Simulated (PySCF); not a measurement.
Al(Cl)(OH)2(NH3) (AlClH5NO2), SMILES N.[OH][Al]([OH])[Cl] (of its parts, which are bonded in the computed structure), neutral, multiplicity 1. Atoms are numbered in the order given.

```xyz
10

Al    -0.2707    -0.2596     0.0000
Cl     1.8430     0.1269     0.0000
O     -0.9440    -0.7668     1.5029
H     -0.6437    -1.5246     2.0093
O     -0.9440    -0.7668    -1.5029
H     -0.6437    -1.5246    -2.0093
N     -1.0941     1.5594     0.0000
H     -1.6806     1.6546    -0.8326
H     -1.6806     1.6546     0.8326
H     -0.4021     2.3111     0.0000
```
Charge 0, spin multiplicity 1.

Geometry: r2SCAN-D4/def2-SVP. The structure was generated by enumeration; whether it is a known compound was not checked. One conformer was computed; it need not be the lowest.

Two levels are set side by side: PBE/pcSseg-1 (PySCF) and PBE0/pcSseg-1 (PySCF). GIAO shifts against H2O (¹⁷O), HCl (³⁵Cl), NH3 (¹⁵N), TMS (¹H) at the same level; non-relativistic, no solvent, atoms listed together averaged. Without spin–orbit terms, shifts of atoms bonded to Cl or Br come out too high at both levels. Differences are taken from unrounded values.

```
quantity                 PBE0    PBE  PBE minus PBE0
----------------------  -----  -----  --------------
δ(³⁵Cl) of Cl2 (ppm)    -52.4  -41.4            11.0
δ(¹⁷O) of O3, O5 (ppm)   31.2   38.9             7.8
δ(¹H) of H4, H6 (ppm)    1.22   1.16           -0.05
δ(¹⁵N) of N7 (ppm)       36.3   40.6             4.4
```

Rough cost on one machine, each run with all the roots and properties that it gave: PBE0 against PBE within a factor of 2.
